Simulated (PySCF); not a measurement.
Compound: C₆H₇Cl₂N.
Numbering: `[CH3:1]/[CH:2]=[C:3](\[CH2:4][C:5]#[N:6])[CH:7]([Cl:8])[Cl:9]` (hydrogens: H10, H11, H12 on C1; H13 on C2; H14, H15 on C4; H16 on C7)

Geometry (GFN2-xTB, Å), atoms numbered from 1 in this order:
```
atom  x, y, z in Å
C1     2.1045   -0.1836    0.1864
C2     0.9497    0.7229   -0.0567
C3    -0.3158    0.3557   -0.2393
C4    -0.7863   -1.0819   -0.2274
C5    -0.6550   -1.6453    1.0947
N6    -0.5403   -2.0845    2.1430
C7    -1.3799    1.3760   -0.4575
Cl8   -2.6257    1.2676    0.8249
Cl9   -2.1638    1.1283   -2.0479
H10    2.8083   -0.1118   -0.6428
H11    1.8020   -1.2181    0.3094
H12    2.6285    0.1308    1.0874
H13    1.1965    1.7764   -0.0882
H14   -1.8368   -1.1347   -0.5226
H15   -0.1997   -1.6853   -0.9261
H16   -0.9939    2.3962   -0.4486
```

Method: TDDFT CAM-B3LYP/def2-SVPD, vertical, gas phase, core orbitals frozen in the response (PySCF).

Transition dipole moments from the ground state, in atomic units and in the frame of the coordinates above (overall signs are arbitrary), for the states with f of 0.002 or more among the lowest 7:

```json
{"state": "S1", "E (eV)": "6.661", "μx": "1.240", "μy": "0.033", "μz": "0.099"}
{"state": "S2", "E (eV)": "6.702", "μx": "-1.008", "μy": "-0.002", "μz": "-0.170"}
{"state": "S3", "E (eV)": "7.064", "μx": "-0.059", "μy": "-0.047", "μz": "-0.114"}
{"state": "S4", "E (eV)": "7.082", "μx": "0.228", "μy": "0.023", "μz": "0.001"}
{"state": "S5", "E (eV)": "7.206", "μx": "-0.545", "μy": "-0.091", "μz": "-0.028"}
{"state": "S6", "E (eV)": "7.255", "μx": "-0.057", "μy": "0.050", "μz": "0.192"}
{"state": "S7", "E (eV)": "7.399", "μx": "-0.061", "μy": "0.059", "μz": "-0.128"}
```

Question: Work out the oscillator strengths.

Answer: f = (2/3) ΔE |μ|² with ΔE in hartree (27.2114 eV).

```csv
state,|μ|² (au),|μ| (D),f
S1,1.549,3.16,0.253
S2,1.045,2.60,0.172
S3,0.019,0.35,0.003
S4,0.053,0.58,0.009
S5,0.306,1.41,0.054
S6,0.043,0.52,0.008
S7,0.024,0.39,0.004
```

Question: Which bond between heavy atoms lies closest to the direction of the S1 transition dipole?

Answer: C2–C3, at 15° from it; next C1–C2 at 40°.

Question: What angle do the transition dipoles of S1 and S5 make?

Answer: |cos θ| = |μa·μb| / (|μa| |μb|) = 0.99, so θ ≈ 8° (taken between 0 and 90°, since the signs are arbitrary).

Question: How is the summed strength of these states shared among x, y and z?

Answer: (2/3) Σ ΔE μα² gives 0.481 for x, 0.003 for y and 0.018 for z, 0.502 in all.

Question: What peak molar absorption coefficient would the strongest computed level give as a lone Gaussian band 0.3 eV wide at half height?

Answer: ε(max) = 2.175×10⁸ f / FWHM, with the width in cm⁻¹. S1: 2.175×10⁸ × 0.2527 / 2420 ≈ 23000 L mol⁻¹ cm⁻¹.

One conformer stands for the species.

Time and hardware: the TDDFT CAM-B3LYP/def2-SVPD run behind this (16 atoms in its input) took 2.1 min of wall time on one thread of Intel Xeon at 2.7 GHz, with a peak memory of 1.1 GiB. The host was shared, so the time is rough.
